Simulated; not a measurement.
The numbers below are computed, except where a source is named.
Correlation energies from several functionals, in hartree. Species: Mn [Ar] 3d5 4s2; Rg [Rn] 5f14 6d10 7s1; Fe25+ 1s1; H 1s1. Level of theory: non-relativistic Kohn-Sham, LDA (Slater exchange, Perdew-Wang correlation), spin-polarised, spherical densities, point nucleus (a radial shooting solver on a logarithmic mesh with Libxc functionals). Every spin shell is full or empty, so the densities are truly spherical. Functionals are evaluated on that one density, not self-consistently.

PW92: Mn -2.0528; Rg -12.087; Fe25+ -0.063427; H -0.021698
PZ: Mn -2.0421; Rg -12.103; Fe25+ -0.064187; H -0.021838
Wigner: Mn -1.2148; Rg -6.0215; Fe25+ 0; H 0
Chachiyo: Mn -2.0125; Rg -11.967; Fe25+ -0.063134; H -0.021735
PBEsol: Mn -1.2048; Rg -8.1624; Fe25+ -0.0086632; H -0.0076615
P86: Mn -1.1910; Rg -8.2103; Fe25+ -0.034571; H -0.0026280
PW91: Mn -1.1370; Rg -7.8476; Fe25+ -0.010687; H -0.0063152
OP (B88): Mn -1.0375; Rg -6.1185; Fe25+ 0; H 0
TPSS: Mn -1.0462; Rg -7.3415; Fe25+ 0; H 0
revTPSS: Mn -1.0682; Rg -7.3920; Fe25+ 0; H 0

Timing: 4 timed runs behind this took 0.12 to 0.75 s of wall time each, on one thread (processor not recorded).
